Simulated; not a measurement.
The numbers below are computed, except where a source is named.
Spin polarisation of the 6d2 shell in neutral thorium. Start: [Rn] 6d(up 1, down 1) 7s2; electrons of 6d are moved from spin down to spin up, other shells keep equal spins. Code: a radial shooting solver on a logarithmic mesh with Libxc functionals. Model: scalar-relativistic Kohn-Sham, LDA (Slater exchange, Perdew-Wang correlation), spin-polarised, spherical densities, point nucleus.

| moment (Bohr magnetons) | E - E(0) (eV) | e(6d up) (eV) | e(6d down) (eV) | 7s down minus up (eV) | 6p down minus up (eV) |
|---|---|---|---|---|---|
| 0 | 0.000 | -3.207 | -3.207 | 0.000 | 0.000 |
| 0.5 | -0.024 | -3.297 | -3.108 | 0.152 | 0.147 |
| 1 | -0.095 | -3.379 | -2.999 | 0.304 | 0.295 |
| 1.5 | -0.214 | -3.452 | -2.881 | 0.458 | 0.443 |
| 2 | -0.381 | -3.516 | -2.752 | 0.615 | 0.590 |

At moment 2 the spin-polarisation energy is -0.381 eV and the 6d exchange splitting 0.765 eV, that is 0.382 eV per Bohr magneton; E = -I m^2/4 would give I = 0.381 eV.

Run times: 5 timed runs behind this took 0.36 s of wall time each, on one thread (processor not recorded).
